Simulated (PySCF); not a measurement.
B(F)(OH)2(NH3) (BFH₅NO₂), SMILES N.OB(F)O (of its parts, which are bonded in the computed structure), neutral, multiplicity 1. Atoms are numbered in the order given.

```xyz
10

B     -0.1603     0.0600     0.1108
F      0.1428     1.4244     0.1928
O     -0.0263    -0.6183     1.3480
H      0.3050    -0.0126     2.0204
O     -1.2907    -0.2839    -0.6643
H     -2.0275    -0.4868    -0.0779
N      1.1033    -0.5035    -0.9056
H      1.0561    -1.5228    -0.9519
H      2.0246    -0.2263    -0.5629
H      0.9705    -0.1286    -1.8473
```

Coordinates come from a B3LYP-D3(BJ)/def2-SVP optimisation. The structure was generated by enumeration; whether it is a known compound was not checked. The values are those of a single conformer.

Two levels are set side by side: PBE/pcSseg-1 (PySCF) and PBE0/pcSseg-1 (PySCF). GIAO shifts against BF3 (¹¹B), CFCl3 (¹⁹F), H2O (¹⁷O), NH3 (¹⁵N), TMS (¹H) at the same level; non-relativistic, no solvent, atoms listed together averaged. Differences are taken from unrounded values.

```csv
quantity,PBE0
δ(¹¹B) of B1 (ppm),-10.0
δ(¹⁹F) of F2 (ppm),-160.5
"δ(¹⁷O) of O3, O5 (ppm)",60.2
δ(¹⁵N) of N7 (ppm),62.2
```

Task: What does PBE give, and how far is it from PBE0? (An estimate is asked for; the answer gives what the named calculation found.)

Result: 
```csv
quantity,PBE,PBE minus PBE0
δ(¹¹B) of B1 (ppm),-9.2,0.8
δ(¹⁹F) of F2 (ppm),-181.9,-21.4
"δ(¹⁷O) of O3, O5 (ppm)",66.1,5.9
δ(¹⁵N) of N7 (ppm),67.3,5.1
```

Rough cost on one machine, each run with all the roots and properties that it gave: PBE0 against PBE within a factor of 2.
